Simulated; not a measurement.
All-electron atom: neutral protactinium in [Rn] 5f2 6d1 7s2. Calculated with a radial shooting solver on a logarithmic mesh with Libxc functionals: scalar-relativistic Kohn-Sham, LDA (Slater exchange, Perdew-Wang correlation), spin-polarised, spherical densities, finite nucleus; open shells are filled with parallel spins first (spin-orbit coupling, left out, can overturn this in heavy ions); Fermi nuclear charge, rms radius 5.6995 fm; hard spherical wall at 7 bohr.

Radial electron density D(r) = 4 pi r^2 rho(r):

r (bohr),D(r) (e/bohr),spin D(r)
0.001574,36.90,-0.0000235
0.001832,44.17,-0.0000280
0.002133,52.45,-0.0000333
0.002464,61.21,-0.0000389
0.002868,71.29,-0.0000456
0.003339,82.02,-0.0000531
0.003887,93.04,-0.0000616
0.004489,103.3,-0.0000709
0.005226,113.3,-0.0000828
0.006084,121.6,-0.0000979
0.007083,127.6,-0.000118
0.00818,130.6,-0.000145
0.009523,130.5,-0.000186
0.01109,127.4,-0.000245
0.01291,122.5,-0.000327
0.0149,117.8,-0.000426
0.01735,115.2,-0.000547
0.0202,117.6,-0.000660
0.02352,126.5,-0.000710
0.02716,140.4,-0.000612
0.03162,157.7,-0.000216
0.03681,172.2,0.000661
0.04285,178.2,0.00222
0.04948,173.3,0.00451
0.05761,159.5,0.00798
0.06707,145.5,0.0129
0.07807,141.1,0.0202
0.09017,149.4,0.0312
0.105,164.4,0.0508
0.1222,170.8,0.0837
0.1423,158.0,0.134
0.1643,132.3,0.198
0.1913,108.8,0.269
0.2227,104.5,0.322
0.2592,115.5,0.322
0.2994,122.2,0.258
0.3485,110.6,0.136
0.4057,83.53,0.0224
0.4723,57.41,0.00544
0.5455,43.70,0.141
0.635,38.77,0.445
0.7393,35.24,0.830
0.8606,28.70,1.17
0.9939,21.30,1.37
1.157,15.20,1.42
1.347,11.56,1.35
1.568,9.179,1.22
1.811,7.095,1.07
2.108,4.966,0.903
2.454,3.270,0.739
2.857,2.184,0.577
3.3,1.578,0.426
3.842,1.135,0.277
4.472,0.7331,0.152
5.207,0.3624,0.0637
6.013,0.1046,0.0163

D(r) has 4 maxima, at r = 0.00879, 0.0428, 0.120, 0.297 bohr, and minima at 0.0176, 0.0762, 0.212 bohr, inside which lie 1.85, 10.89, 30.08 electrons.

Cost: the calculation behind this took 0.4 s (wall time) on one thread (processor not recorded).
